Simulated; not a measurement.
Reactions of CH$_{6}$OSeSi (`CO[SiH2][SeH]`).

Computed with an electronic-structure code on PBE0-D4/def2-TZVP structures; ΔE is electronic, products minus reactants. CCSD(T)/CBS is the MP2 limit (def2-TZVPP, def2-QZVPP) plus CCSD(T) − MP2 in def2-TZVPP, frozen cores. This one scheme is used for every species. DFT in def2-TZVPP. Triplets are unrestricted, without spin–orbit coupling. For Se outer-core shells are correlated without core-valence functions, which leaves a few kJ/mol of doubt a bond. Scalar relativity is left out up to krypton. Each species was taken in one conformer, which may not be the lowest.

```tsv
reaction	HF/CBS(def2) (kcal/mol)	ωB97M-V (kcal/mol)	CCSD(T)/CBS(def2) (kcal/mol)
`CO[SiH2][SeH]` + NH₃ → `N[SiH2][SeH]` + CH₃OH	9.9	9.1	9.4
`CO[SiH2][SeH]` → `[CH2]` (triplet) + `O[SiH2][SeH]`	57.8	90.9	89.8
`CO[SiH2][SeH]` → H₂Se + `CO[SiH]`	56.5	55.9	58.5
`CO[SiH2][SeH]` + fluoromethane → `CCF` + `O[SiH2][SeH]`	-15.6	-17.8	-18.0
`CO[SiH2][SeH]` + H–F → `CO[SiH2]F` + H₂Se	-27.9	-22.4	-20.7
`CO[SiH2][SeH]` + PH₃ → `P[SiH2][SeH]` + CH₃OH	21.9	17.6	16.7
`CO[SiH2][SeH]` + `CC[SiH3]` → `CC[SiH2][SeH]` + `CO[SiH3]`	-0.1	-0.1	-0.3
`CO[SiH2][SeH]` + `CO[SiH2]S` → `CO[SiH2]S[SiH2]OC` + H₂Se	0.6	-2.7	-2.1
`CO[SiH2][SeH]` + H₂O → `O[SiH2][SeH]` + CH₃OH	-1.1	-0.6	0.2
`CO[SiH2][SeH]` + SiH₄ → `[SiH3][SiH2][SeH]` + CH₃OH	26.7	22.7	21.5
```

Largest T1 diagnostic: 0.015, for `CO[SiH]`.

Wall-clock times of runs on species here: PBE0-D4/def2-TZVP vibrational analysis (20 runs), 0.8 s to 3 min each. They ran on 2 to 4 threads of AMD EPYC 7R13 or Arm Neoverse V1 (where recorded), plus one NVIDIA H100 GPU for one of the runs. Some shared hosts and GPUs; development build.
